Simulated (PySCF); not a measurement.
Two-component Hartree-Fock for No⁶⁷⁺ (nobelium, charge +67)

Start: [Ar] 3d10 4s2 4p5; 4p1/2 filled at m_j = -1/2, +1/2; 4p3/2 filled at m_j = -1/2, +1/2, +3/2. Calculated with PySCF 2.14 in an uncontracted even-tempered set (15 s from 13 bohr⁻², ratio 2.8; 14 p from 17 bohr⁻², ratio 2.8; 9 d from 30 bohr⁻², ratio 2.8; 4 f from 73 bohr⁻², ratio 3): generalised Hartree-Fock with the X2C-1e Hamiltonian and a Gaussian nucleus; spin-orbit coupling (SO) screened by Boettger's factors.

| spinor shell | electrons | ε, screened SO (eV) | weight of nominal j (screened SO) | rms radius, screened SO (bohr) |
| --- | --- | --- | --- | --- |
| 1s1/2 | 2 | -154423.2 | 1.000 | 0.0129 |
| 2s1/2 | 2 | -33703.4 | 1.000 | 0.0525 |
| 2p1/2 | 2 | -32752.8 | 1.000 | 0.0434 |
| 3s1/2 | 2 | -11845.5 | 1.000 | 0.133 |
| 3p1/2 | 2 | -11427.1 | 1.000 | 0.126 |
| 3p3/2 | 4 | -9813.6 | 1.000 | 0.146 |
| 3d3/2 | 4 | -9200.4 | 1.000 | 0.125 |
| 3d5/2 | 6 | -8891.0 | 1.000 | 0.130 |
| 4s1/2 | 2 | -5643.8 | 1.000 | 0.278 |
| 4p1/2 | 2 | -5467.8 | 1.000 | 0.269 |
| 4p3/2 | 3 | -4927.7 | 1.000 | 0.294 |

Question: Where does 2p3/2 lie, and what is the 2p spin-orbit splitting (screened SO)?

Answer: At -26260.2 eV, 6492.5 eV above 2p1/2.

```
   quantity   screened SO
E (hartree)  -32735.54428
        M_J           3/2
       ⟨J²⟩         3.750
       ⟨L²⟩         2.303
       ⟨S²⟩         1.054
```

Each row is a mean over spinors that exchange with the open shell spreads, by up to 19.162 eV (4s1/2).

Breit and QED terms are absent; they matter most for the inner s and p1/2 levels.

Densities and radii are taken from the X2C orbitals without a picture-change correction, which distorts them close to the nucleus.
